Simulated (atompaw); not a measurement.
**Plane-wave convergence, PAW (atompaw) potential for bromine**

```
Element                 : bromine (Br)
Generator               : atompaw 4.2.0.5
Type                    : PAW
Functional              : PBEsol
Relativity              : scalar-relativistic
Frozen core             : [Ar] 3d10
Valence charge          : 7
Reference configuration : 4s2 4p5
Partial waves           : 4s (bound): rc 1.50 bohr; 4s channel at -0.3 Ry: rc 1.50 bohr; 4p (bound): rc 1.50 bohr; 4p channel at -0.05 Ry: rc 1.45 bohr
Local potential         : bessel scheme, radius 1.15 bohr
Core correction         : smooth core density matched at 1.15 bohr
Augmentation charge     : besselshape compensation charge, radius 1.35 bohr; PAW radius 1.50 bohr; waves and projectors: custom polynom2 7 10 vanderbiltortho
```

The pseudo-atom Hamiltonian at the reference potential is diagonalised in spherical Bessel functions j_l(qr) that vanish at 20 bohr, with q² up to the cutoff. All-electron valence levels (Ry): 4s -1.4798, 4p -0.5774.

**Question.** How do the lowest levels (Ry) of each channel move with the cutoff, and are there ghosts?

**Answer.**

```csv
cutoff (Ry),s #1,p #1,p #2,d #1,d #2,f #1,Σ f·Δε (mRy)
8,-1.4674,-0.5666,0.0330,0.0706,0.1500,0.1177,78.4
12,-1.4733,-0.5767,0.0327,0.0701,0.1450,0.1177,16.5
15,-1.4761,-0.5768,0.0327,0.0698,0.1427,0.1177,10.2
21,-1.4794,-0.5771,0.0327,0.0694,0.1389,0.1177,2.0
25,-1.4797,-0.5773,0.0327,0.0693,0.1381,0.1177,0.7
35,-1.4798,-0.5773,0.0327,0.0692,0.1372,0.1177,0.5
400,-1.4798,-0.5774,0.0327,0.0692,0.1371,0.1177,0.0
```

Result: no extra level below or beside the all-electron valence levels (s, p, d, f tested); 10 mRy is reached at 18 Ry and 1 mRy at 25 Ry.

The atompaw run behind this needed 7.4 s (wall time) on one thread (processor not recorded).
